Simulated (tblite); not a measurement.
Species: C8H12N2.
Z-matrix (Å and degrees, GFN2-xTB geometry), rows numbered from 1:
```
C 
C   1  1.3298
C   2  1.4534  1  125.43
C   3  1.4981  2  120.44  1     1.26
N   3  1.2787  2  122.62  1  -178.22
N   5  1.2771  3  130.97  2   -10.36
C   6  1.2779  5  130.88  3   101.90
C   7  1.5049  6  123.12  5   -10.49
C   7  1.4479  6  116.41  5   170.47
C   9  1.3302  7  125.53  6   175.74
H   1  1.0767  2  121.36  3   179.85
H   1  1.0763  2  122.39  3    -0.19
H   2  1.0843  1  119.95  3  -179.90
H   4  1.0890  3  110.41  2   -60.69
H   4  1.0861  3  109.58  2   179.13
H   4  1.0887  3  110.29  2    58.98
H   8  1.0885  7  110.05  6     4.22
H   8  1.0885  7  110.19  6   124.43
H   8  1.0894  7  110.25  6  -115.91
H   9  1.0816  7  114.29  6    -3.42
H  10  1.0760  9  121.23  7  -179.39
H  10  1.0764  9  122.62  7     0.57
```

Calculated harmonic vibrations of the isolated species, GFN2-xTB (tblite), most abundant isotopes, no scaling. This tight-binding method is rough: wavenumbers can miss measured ones by several per cent, in bad cases by 10 to 20. One conformer, not necessarily the lowest.

Harmonic wavenumbers (cm⁻¹): 50.2, 66.1, 92.9, 116.6, 127.7, 153.3, 181.4, 248.7, 257.3, 304.9, 310.9, 369.9, 392.9, 428.4, 505.0, 563.1, 620.9, 662.9, 670.7, 790.1, 835.4, 877.6, 879.6, 967.7, 985.0, 1001.9, 1007.6, 1011.2, 1023.8, 1031.0, 1047.1, 1201.1, 1263.9, 1272.8, 1287.9, 1310.0, 1385.1, 1389.9, 1408.6, 1414.0, 1472.7, 1475.2, 1479.0, 1483.5, 1636.8, 1650.9, 1660.9, 1725.5, 3006.8, 3008.8, 3019.9, 3020.5, 3033.0, 3043.3, 3059.8, 3070.3, 3108.6, 3113.2, 3133.5, 3137.1.

A = 2924, B = 624.2, C = 586.0 MHz; mass 136.100 u (most abundant isotopes); point group C1, symmetry number 1.

Zero-point energy?

½Σν̃ = 39427 cm⁻¹ = 112.73 kcal/mol.

Entropy at 200 K, 1 bar (ideal gas, RRHO, classical rotation)?

Translation 38.68, rotation 28.90, vibration 24.46: S = 92.0 cal/(mol K).

And Cp and H(200 K) − H(0)?

Cp = 33.89 cal/(mol K), of which vibrations give 25.94 (their classical limit is 60 R = 119.2); H(200 K) − H(0) = 4.28 kcal/mol without the zero-point energy, 2.69 from vibrations.

What must be added to the electronic energy to get the Gibbs energy at 200 K and 1 bar?

ZPE + [H(200 K) − H(0)] − T·S = 112.73 + 4.28 − 18.41 = 98.60 kcal/mol.

How do the functions run with temperature in this model?

```csv
T (K),S (cal/(mol K)),Cp (cal/(mol K)),H − H(0) (kcal/mol),G − H(0) (kcal/mol),ln q(vib)
150,83.1,28.3,2.73,-9.74,3.83
250,100.2,39.5,6.12,-18.93,7.21
298.15,107.6,44.9,8.15,-23.94,8.80
400,122.4,55.9,13.29,-35.66,12.08
600,148.6,73.5,26.33,-62.81,18.28
900,181.9,90.7,51.17,-112.54,26.91
```

q(vib) and H(0) count from the zero-point level.

Blend soft modes into free rotors: weight 1/[1 + (100 cm⁻¹/ν̃)⁴] for the oscillator and the rest for a rotor with moment μB/(μ + B), μ = h/(8π²ν), B = 10⁻⁴⁴ kg m². What vibrational entropy results?

23.01 cal/(mol K) in place of 24.46, which changes −T·S at 200 K by +0.29 kcal/mol.

Hindered rotation and anharmonicity are outside this model. Other conformers, if any are populated, would add a mixing term that is left out. The structure is chiral; the term R ln 2 for an equal mix with its mirror image is left out.

Run time: the GFN2-xTB harmonic vibrations run behind this (22 atoms in its input) took 0.73 s of wall time on one thread of AMD EPYC 9R45. The host was shared with other jobs.
